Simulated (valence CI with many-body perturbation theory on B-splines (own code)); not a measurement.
Bh XLIII: key properties

Computed by relativistic CI+MBPT: five valence electrons over a frozen Dirac-Fock core [Kr] 4d10 4f14, radial functions for each j: 9 s, 9 p, 8 d, 6 f, 3 g, 1 h, with the one-electron correlation potential Σ1, the two-electron term Σ2, the three-electron term Σ3, Breit, model QED; selected CI, second order for the rest, scaled by the run's own slope (own B-spline code, finite nucleus).

No measured spectrum was set against this ion. As an estimate, large intervals hold to a few tenths of a per cent, small ones and those within an open d or f shell to about a per cent. The list stops below the first excitations out of the core. The start configuration was taken from a lighter ion of the sequence.

Levels are named by their leading jj configuration (3d3/2^4 stands for four electrons in 3d with j = 3/2), which in mixed levels can hold well under half, so a name can repeat and another be missing.

Rates and lifetimes use the calculated energies. Strong lines usually hold to 10 to 20 %, long lifetimes can be off by a factor of two.

Task: What is the ground level?

Result: (5s^2 5p1/2^2 5p3/2) J=3/2, composition 49 % 5s2 5p3 2P° + 27 % 5s2 5p3 2D° + 24 % 5s2 5p3 4S°, g = 1.341.

Task: Among levels below 323.93 eV, which E1 lines absorb most strongly from the ground level?

Result: to (5s 5p1/2^2 5p3/2^2) J=3/2 at 4.071 nm, f = 0.592; to (5s^2 5p1/2^2 5d5/2) J=5/2 at 6.444 nm, f = 0.573; to (5s 5p1/2^2 5p3/2^2) J=5/2 at 4.253 nm, f = 0.198.

Task: Where does the other parity begin?

Result: At (5s^2 5p1/2^2 5d3/2) J=3/2, 153.02 eV.

Task: Name the longest-lived excited levels whose lifetime is computed, and their main decay.

Result: (5s^2 5p1/2 5p3/2^2) J=5/2 at 194.54 eV lives 32.3 ns, mostly by E2 to (5s^2 5p1/2^2 5p3/2) J=3/2; (5s^2 5p1/2 5p3/2^2) J=1/2 at 200.19 eV lives 20.6 ns, mostly by M1 to (5s^2 5p1/2^2 5p3/2) J=3/2; (5s^2 5p1/2 5p3/2^2) J=3/2 at 190.40 eV lives 15.6 ns, mostly by M1 to (5s^2 5p1/2^2 5p3/2) J=3/2.

Task: What is the ionisation energy?

Result: 1645.5 eV.

Task: How well does LS coupling describe the low levels?

Result: Among the lowest 9 levels the leading LS term, summed over configurations, holds 63 % on average. For single configurations the figures are 62 % in LS and 98 % in jj coupling. Terms mix most in the J = 5/2 level at 192.41 eV, where the leading one holds 35 %.

The calculation behind this took 1.7 min on one thread of Arm Neoverse V1. The host was shared, so the time is rough.
